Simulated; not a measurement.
A set of 12 reactions (ligand exchange), with CCSD(T)/CBS values in kJ/mol:

```csv
reaction,ΔE
`N[B]([GeH3])CF` + `NC=O` → `O=C[NH][GeH3]` + `NBCF`,-32.2
`CC[O][In]([CH3])[Cl]` + HI → `[CH3][In]([Cl])[I]` + `CCO`,-113.8
`C[SiH](C)CO` + HBr → `C[SiH](C)Br` + CH₃OH,-127.8
`[OH][Ge][Cl]` + `CNC` → `C[N](C)[Ge][Cl]` + H₂O,1.1
`[CH3][Al]([SiH3])[O][SiH3]` + `C[O][AlH][SH]` → `C[O][AlH][S][SiH3]` + `[CH3][AlH][O][SiH3]`,-53.3
`C[SiH]1CS1` + PH₃ → `P[SiH]1CS1` + CH₄,-25.3
`[OH][GeH]([SiH3])[SiH3]` + `C[SiH2][TeH]` → `C[SiH2][Te][SiH3]` + `[OH][GeH2][SiH3]`,-46.7
`O[SiH](O)O[SiH](F)F` + H₂S → `O[SiH](O)S` + `O[SiH](F)F`,74.0
`BC[SiH2]Cl` + `NCS` → `BNCS` + `C[SiH2]Cl`,-142.7
`NC#C[O][GeH3]` + `[OH][GeH3]` → `[GeH3][O][GeH3]` + `NC#CO`,0.1
`OBCl` + `[CH3][Al]([CH3])[OH]` → `[CH3][Al]([CH3])[O]BCl` + H₂O,-23.9
`B[Si](F)(Cl)O[SiH3]` + `[NH2][SbH][OH]` → `[OH][SbH][NH][SiH3]` + `B[Si](O)(F)Cl`,40.9
```

Gas-phase electronic energies from the program, PBE0-D4/def2-TZVP geometries. CCSD(T)/CBS is the MP2 limit (def2-TZVPP, def2-QZVPP) plus CCSD(T) − MP2 in def2-TZVPP, frozen cores. This one scheme is used for every species. Functionals use def2-TZVPP. B3LYP here is the variant with VWN-RPA as its local correlation; programs differ in this. Elements past krypton have def2 core potentials. For Br, Ge, I, In, Sb, Te outer-core shells are correlated without core-valence functions, which leaves a few kJ/mol of doubt a bond. Scalar relativity is left out up to krypton. One conformer a species, not always the lowest. Close contacts that the SMILES don't draw, and that count in the energies: Cl···Al 2.55 Å in `[CH3][Al]([CH3])[O]BCl`.

Task: Give the mean, mean absolute and largest difference (level minus CCSD(T)/CBS, kJ/mol) for: PBE-D4, PBE0-D4, B3LYP-D4, ωB97M-V, PBE, B3LYP, MP2/def2-TZVPP, CCSD/def2-TZVPP, CCSD(T)/def2-TZVPP, HF/def2-QZVPP, MP2/def2-QZVPP, SCS-MP2/def2-QZVPP, HF/CBS(def2), MP2/CBS(def2). (Estimate.)

Result: Computed: 
```json
{"level": "PBE-D4", "mean": "2.1", "mean absolute": "8.0", "largest": "-17.1"}
{"level": "PBE0-D4", "mean": "0.5", "mean absolute": "5.2", "largest": "-10.5"}
{"level": "B3LYP-D4", "mean": "2.7", "mean absolute": "4.0", "largest": "9.3"}
{"level": "ωB97M-V", "mean": "1.7", "mean absolute": "3.1", "largest": "14.7"}
{"level": "PBE", "mean": "3.4", "mean absolute": "9.2", "largest": "-19.7"}
{"level": "B3LYP", "mean": "4.9", "mean absolute": "6.9", "largest": "22.1"}
{"level": "MP2/def2-TZVPP", "mean": "-2.5", "mean absolute": "3.2", "largest": "-8.0"}
{"level": "CCSD/def2-TZVPP", "mean": "3.2", "mean absolute": "3.9", "largest": "7.6"}
{"level": "CCSD(T)/def2-TZVPP", "mean": "2.2", "mean absolute": "3.2", "largest": "6.4"}
{"level": "HF/def2-QZVPP", "mean": "3.1", "mean absolute": "14.4", "largest": "33.9"}
{"level": "MP2/def2-QZVPP", "mean": "-3.7", "mean absolute": "4.0", "largest": "-10.8"}
{"level": "SCS-MP2/def2-QZVPP", "mean": "-1.3", "mean absolute": "3.8", "largest": "-8.9"}
{"level": "HF/CBS(def2)", "mean": "3.1", "mean absolute": "14.5", "largest": "34.0"}
{"level": "MP2/CBS(def2)", "mean": "-4.7", "mean absolute": "5.0", "largest": "-12.4"}
```

The largest T1 diagnostic in the set is 0.016, for `NC=O` (customary mark 0.02).

CCSD(T)/CBS is a level of theory with its own doubt, and the functionals carry their triple-zeta basis error, so these figures describe this set and don't rank the functionals.

Wall-clock times of runs on species here (2 to 15 atoms): PBE-D4/def2-TZVPP single point (47 runs), 0.2 to 8.5 s each on 2 to 4 threads, plus one NVIDIA H100 GPU for 3 of the runs; B3LYP-D4/def2-TZVPP single point (47 runs), 0.25 to 16 s each on 2 to 4 threads, plus one NVIDIA H100 GPU for 3 of the runs; wB97M-V/def2-TZVPP single point (47 runs), 0.55 to 29 s each on 2 to 4 threads, plus one NVIDIA H100 GPU for 3 of the runs; CCSD(T)/def2-QZVPP single point (11 runs), 1.4 s to 4.8 min each on 2 to 4 threads, plus one NVIDIA H100 GPU for 2 of the runs; PBE0-D4/def2-TZVP relaxation (47 runs), 0.6 s to 3.7 min each on 2 to 4 threads, plus one NVIDIA H100 GPU for 3 of the runs; PBE0-D4/def2-TZVP vibrational analysis (39 runs), 0.8 s to 8.3 min each on 2 to 4 threads, plus one NVIDIA H100 GPU for one of the runs. They ran on various AMD EPYC, Arm Neoverse and Intel Xeon processors (where recorded). Some hosts and some GPUs were shared, so the times are rough. The program was a development build.
